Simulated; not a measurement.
All-electron atom: Ba8+ in [Ar] 3d10 4s2 4p5 4d10 5s2 5p1 (not the ground configuration). Calculated with a radial shooting solver on a logarithmic mesh with Libxc functionals: scalar-relativistic Kohn-Sham, PBE, spin-polarised, spherical densities, finite nucleus; open shells are filled with parallel spins first (spin-orbit coupling, left out, can overturn this in heavy ions); Fermi nuclear charge, rms radius 4.8378 fm.

Normalised radial functions P(r) = r R(r), r in bohr:

```
   r/bohr * 4d up (the largest magnitude, 1.26, reaches the edge; | marks zero)
 0.003079                             *
 0.003528                             *
 0.004042                             *
  0.00463                             *
 0.005305                             *
 0.006078                             *
 0.006963                             *
 0.007978                             *
  0.00914                             *
  0.01047                             *
  0.01209                             *
  0.01385                             *
  0.01587                             *
  0.01819                             *
  0.02083                             *
  0.02387                             |*
  0.02735                             |*
  0.03133                             |*
   0.0359                             | *
  0.04113                             | *
  0.04712                             |  *
  0.05398                             |   *
  0.06185                             |    *
  0.07142                             |     *
  0.08183                             |       *
  0.09375                             |         *
   0.1074                             |          *
   0.1231                             |            *
    0.141                             |              *
   0.1615                             |              *
   0.1851                             |              *
    0.212                             |             *
   0.2429                             |          *
   0.2783                             |     *
   0.3188                             |*
   0.3653                       *     |
   0.4218                *            |
   0.4833          *                  |
   0.5537     *                       |
   0.6344  *                          |
   0.7268  *                          |
   0.8327    *                        |
    0.954        *                    |
    1.093            *                |
    1.252                 *           |
    1.435                     *       |
    1.644                        *    |
    1.883                           * |
    2.175                            *|
    2.491                             *
    2.854                             *
     3.27                             *
    3.747                             *
    4.293                             *
    4.918                             *
```

4d up: eigenvalue -202.62 eV, 1 radial node at r = 0.323 bohr, <r> = 0.774 bohr, 90 % of the charge inside 1.16 bohr.

Time and hardware: the calculation behind this took 0.29 s of wall time on one thread (processor not recorded).
